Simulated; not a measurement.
Trial structure: TiF3Cl, start shape: square planar, trans Cl/F, F/F.

```xyz
5

Ti     0.0000     0.0897     0.0000
F      2.1629     0.0897     0.0000
F      0.0000     2.2526     0.0000
F     -2.1629     0.0897     0.0000
Cl     0.0000    -2.5218     0.0000
```
Charge 0, spin multiplicity 1.

### Question
Where does a relaxation with PBE0-D3(BJ)/def2-TZVP, restricted as run take it?

### Answer
After 7 energy evaluations the energy has fallen by 475.1 kJ/mol and the intended bonds are there, in a shape that is square planar, trans Cl/F, F/F. The end point (C2v): first-order saddle, 190i cm⁻¹. The lowest imaginary mode moves mainly F2, F4, F3. The symmetry of the start probably held the run here.
Followed downhill from there, the structure relaxes by a further 234.2 kJ/mol and now the bonds are those of the previous point, in a shape that is tetrahedral (now against before: Cl–Ti 2.18 against 2.24 Å; sorted bond angles differing by up to 70°). The end point (C3v): minimum.

Final geometry:
Bond lengths (Å): Ti1–F2 1.736, Ti1–F3 1.736, Ti1–F4 1.736, Ti1–Cl5 2.175; angles (°): F2–Ti1–F3 109.2, F2–Ti1–F4 109.2, F2–Ti1–Cl5 109.7, F3–Ti1–F4 109.2, F3–Ti1–Cl5 109.7, F4–Ti1–Cl5 109.7.

Bonds are judged by distance (1.2 times the sum of covalent radii, 1.32 for bridging hydrogen, 1.5 where pieces are held stiffly; atoms across a flat four-ring of two O, N, S or halogen bridges, and doubly bridged s-block atoms, are not joined).

The first relaxation and Hessian took very roughly 2.9 core-minutes.
